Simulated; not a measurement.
Gas-phase reaction R1 → P1 + P2, each structure at its B3LYP-D3(BJ)/def2-TZVP stationary point, reached from a drawn start (curvature not checked).
P1: H atom, charge 0, multiplicity 2.
R1: C2H6O (SMILES COC), charge 0, multiplicity 1.
P2: C2H5O (SMILES [CH2]OC), charge 0, multiplicity 2.

P less R. No zero-point or thermal terms; singlets are restricted closed shells; open shells are unrestricted.

Frozen-core correlation throughout. CBS: X⁻³ extrapolation of the correlation energy, Hartree–Fock from the larger set.

The values were computed with an electronic-structure code (Gaussian orbitals). All values are computed, each at the level named.

Task: What reaction energy does MP2/CBS(cc-pVTZ, cc-pVQZ) + ΔCCSD(T)/cc-pVTZ give?

Result: 104.2 kcal/mol

Task: What reaction energy does HF/cc-pVDZ give?

Result: 79.9 kcal/mol

Task: Give the reaction energy at the level B2PLYP/def2-TZVPP.

Result: 101.1 kcal/mol

The program is a quantum-chemistry and plane-wave code.
